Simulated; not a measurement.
Es51+, configuration [Kr] 4d10 4f2 (the NIST ground configuration). All-electron calculation, Dirac Kohn-Sham, relativistic LDA (MacDonald-Vosko exchange, VWN5 correlation), spin-unpolarised, spherical densities, finite nucleus; open shells fill j = l - 1/2 first; Fermi nuclear charge, rms radius 5.85 fm (estimated from 0.836 A^(1/3) + 0.57 fm). Program: a radial shooting solver on a logarithmic mesh with Libxc functionals.

Unscreened Slater integrals over Kohn-Sham orbitals (cm^-1). Large and small components are both included. Empty in this configuration: 4f7/2.

| integral | value |
|---|---|
| F0(4f5/2,4f5/2) | 748310 |
| F2(4f5/2,4f5/2) | 402130 |
| F4(4f5/2,4f5/2) | 264020 |
| F0(4f5/2,4d5/2) | 699460 |
| F2(4f5/2,4d5/2) | 343940 |
| F4(4f5/2,4d5/2) | 221800 |
| G1(4f5/2,4d5/2) | 332620 |
| G3(4f5/2,4d5/2) | 234120 |
| G5(4f5/2,4d5/2) | 173410 |
| F0(4f5/2,4d3/2) | 710880 |
| F2(4f5/2,4d3/2) | 352190 |
| G1(4f5/2,4d3/2) | 354060 |
| G3(4f5/2,4d3/2) | 246740 |
| F0(4f5/2,4p3/2) | 693220 |
| F2(4f5/2,4p3/2) | 342220 |
| G2(4f5/2,4p3/2) | 253270 |
| G4(4f5/2,4p3/2) | 189450 |
| F0(4f5/2,4f7/2) | 743180 |
| F2(4f5/2,4f7/2) | 400200 |
| F4(4f5/2,4f7/2) | 262950 |
| G2(4f5/2,4f7/2) | 394580 |
| G4(4f5/2,4f7/2) | 259420 |
| G6(4f5/2,4f7/2) | 190450 |
| F0(4d5/2,4d5/2) | 672020 |
| F2(4d5/2,4d5/2) | 340690 |
| F4(4d5/2,4d5/2) | 231860 |
| F0(4d5/2,4d3/2) | 681590 |
| F2(4d5/2,4d3/2) | 344230 |
| G2(4d5/2,4d3/2) | 340630 |
| G4(4d5/2,4d3/2) | 231970 |
| F0(4d5/2,4p3/2) | 666280 |
| F2(4d5/2,4p3/2) | 338400 |
| G1(4d5/2,4p3/2) | 415660 |
| G3(4d5/2,4p3/2) | 267330 |
| F0(4d5/2,4f7/2) | 695380 |
| F2(4d5/2,4f7/2) | 344370 |
| F4(4d5/2,4f7/2) | 222910 |
| G1(4d5/2,4f7/2) | 337730 |
| G3(4d5/2,4f7/2) | 237620 |
| G5(4d5/2,4f7/2) | 176000 |
| F0(4d3/2,4d3/2) | 691790 |
| F2(4d3/2,4d3/2) | 348890 |
| F0(4d3/2,4p3/2) | 675430 |
| F2(4d3/2,4p3/2) | 340840 |
| G1(4d3/2,4p3/2) | 410060 |
| G3(4d3/2,4p3/2) | 264970 |
| F0(4d3/2,4f7/2) | 706560 |
| F2(4d3/2,4f7/2) | 352370 |
| G3(4d3/2,4f7/2) | 246570 |
| G5(4d3/2,4f7/2) | 181820 |
| F0(4p3/2,4p3/2) | 662900 |
| F2(4p3/2,4p3/2) | 342060 |
| F0(4p3/2,4f7/2) | 689350 |
| F2(4p3/2,4f7/2) | 342920 |
| G2(4p3/2,4f7/2) | 257000 |
| G4(4p3/2,4f7/2) | 192030 |
| F0(4f7/2,4f7/2) | 738220 |
| F2(4f7/2,4f7/2) | 398480 |
| F4(4f7/2,4f7/2) | 262040 |
| F6(4f7/2,4f7/2) | 192410 |

Cost: the calculation behind this took 0.12 s on one thread (processor not recorded).
